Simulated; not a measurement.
The gradient vanishes at this geometry of [SnH2F]−.

```xyz
4

Sn     0.0842     0.1458    -0.6606
H      1.5206     0.0351     0.4723
H     -0.7299     1.3344     0.4723
F     -0.8749    -1.5154     0.1174
```
Charge -1, spin multiplicity 1.

Question: Is this stationary point a minimum or a saddle point for PBE-D3(BJ)/def2-TZVPD with def2 ECPs, restricted? Give the evidence from the Hessian.

Answer: Minimum. Vibrational wavenumbers (cm⁻¹): 427, 508, 540, 717, 1464, 1467. The finite-difference Hessian keeps the D3 coordination weights fixed.
